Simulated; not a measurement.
The chromium ion Cr+, 23 electrons, occupied as [Ar] 3d5 (the NIST ground configuration). Method: scalar-relativistic Kohn-Sham, TASK exchange with Perdew-Wang LDA correlation, spin-polarised, spherical densities, finite nucleus; open shells are filled with parallel spins first; meta-GGA in the generalised Kohn-Sham scheme; Fermi nuclear charge, rms radius 3.6452 fm; computed with a radial shooting solver on a logarithmic mesh with Libxc functionals.

Normalised radial functions P(r) = r R(r), r in bohr:

r           3s up
0.002421   0.0621
0.0037     0.0913
0.005608   0.1311
0.00857    0.1846
0.0131     0.2492
0.02001    0.3136
0.03058    0.3490
0.04672    0.3025
0.0714     0.1107
0.1091    -0.2351
0.1667    -0.5687
0.2547    -0.5158
0.3862     0.1341
0.5901     0.9644
0.9017     1.1159
1.378      0.5979
2.105      0.1502
3.217      0.0135
4.916      0.0002
7.512      0.0000
11.48      0.0000

3s up: eigenvalue -85.499 eV, 2 radial nodes at r = 0.0832, 0.361 bohr, <r> = 0.910 bohr, 90 % of the charge inside 1.37 bohr.

Empty levels of this run are not shown, since the potential may be unsettled where no density lies.

Run time: the run behind this needed 0.28 s of wall time on one thread (processor not recorded).
